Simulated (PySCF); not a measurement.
A species of formula C6H8FNSi has this rotational fingerprint, computed with PBE0/pcSseg-1 in PySCF (dipole) on a GFN2-xTB geometry, gas phase:

| Property | Result |
| --- | --- |
| Rotational constants | A = 1474, B = 939.7, C = 703.4 MHz |
| Dipole components | \|μa\| = 2.35 D, \|μb\| = 1.18 D, \|μc\| = 1.55 D |
| Inertial defect | -162.10 u·Å² |
| κ | -0.39 |

**Question.** Which candidate fits, each taken in the one conformer that was computed?
A. `[F:1][CH2:2][SiH2:3][c:4]1[cH:5][cH:6][cH:7][cH:8][n:9]1` with F1–C2–Si3–C4 180°, C2–Si3–C4–C5 180°
B. `[CH3:1][C:2]#[C:3][Si@@H:4]([F:5])[C@@H:6]([CH3:7])[C:8]#[N:9]` with C3–Si4–C6–C7 -55°
C. `[CH2:1]=[CH:2][SiH2:3][n:4]1[cH:5][cH:6][c:7]([F:8])[cH:9]1` with C1–C2–Si3–N4 -143°, C2–Si3–N4–C5 -146°
D. `[N:1]#[C:2][C@H:3]1[CH2:4][CH2:5][SiH2:6]/[C:7]1=[CH:8]/[F:9]` with C2–C3–C4–C5 73°, C3–C4–C5–Si6 40°, C4–C5–Si6–C7 -21°, C5–Si6–C7–C8 177°

**Answer.** B. It is CC#C[Si@@H](F)[C@@H](C)C#N, an asymmetric top, point group C1. The candidates at the same level (rigid rotor, commonest isotopes):

| SMILES | A (MHz) | B (MHz) | C (MHz) | μa (D) | μb (D) | μc (D) | Δ (u·Å²) | point group | rotor |
| --- | --- | --- | --- | --- | --- | --- | --- | --- | --- |
| N#C[C@H]1CC[SiH2]/C1=C/F | 1664 | 1274 | 903.8 | 1.72 | 3.42 | 2.06 | -141.06 | C1 | asymmetric top |
| CC#C[Si@@H](F)[C@@H](C)C#N | 1474 | 939.7 | 703.4 | 2.35 | 1.18 | 1.55 | -162.10 | C1 | asymmetric top |
| C=C[SiH2]n1ccc(F)c1 | 3084 | 745.4 | 618.6 | 3.31 | 0.83 | 0.07 | -24.93 | C1 | asymmetric top |
| FC[SiH2]c1ccccn1 | 3918 | 695.0 | 596.5 | 3.99 | 0.59 | 0.00 | -8.95 | Cs | near-prolate asymmetric top |

`N#C[C@H]1CC[SiH2]/C1=C/F` has B 36 % too high; `C=C[SiH2]n1ccc(F)c1` has A 109 % too high; `FC[SiH2]c1ccccn1` has A 166 % too high. No structure here is proved a minimum.

Time and hardware: 4 timed runs behind this (PBE0/pcSseg-1 NMR shielding; inputs of 17 atoms) took 48 to 69 s of wall time each, on one thread of Arm Neoverse N1 (where recorded). Some hosts were shared, so the times are rough.
